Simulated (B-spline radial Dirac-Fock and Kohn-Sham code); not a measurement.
Th 4p1/2: cross section and angular parameters

System: the Th atom, [Rn] 6d2 7s2; threshold 1168.0 eV (tabulated edge). The computed values come from a B-spline atomic structure program: Dirac-Hartree-Slater photoionisation with a Latter tail; cross sections with all multipoles, angular parameters from the dipole term and its interference with E2.

```
hν (eV)  σ (kb)      β      γ       δ
   1600    23.9  0.838  0.527   0.105
   1950    21.1  1.205  0.686   0.045
   2000    20.7  1.239  0.686   0.040
   2860    14.4  1.533  0.451   0.002
 2984.4    13.7  1.553  0.411   0.000
   3300    12.1  1.593  0.318  -0.004
   3450    11.4  1.608  0.279  -0.005
   3620       ?      ?      ?       ?
   4130    8.93  1.651  0.139  -0.008
   4790    7.12  1.672  0.056  -0.009
 5414.7    5.85  1.682  0.014  -0.009
   6250    4.61  1.685  0.001  -0.010
   8630    2.59  1.670  0.108  -0.008
  12100    1.33  1.629  0.411  -0.002
  13700    1.03  1.608  0.564   0.001
```

Question: Give the values at 3620 eV.

Answer: σ = 10.7 kb, β = 1.622, γ = 0.239, δ = -0.006.
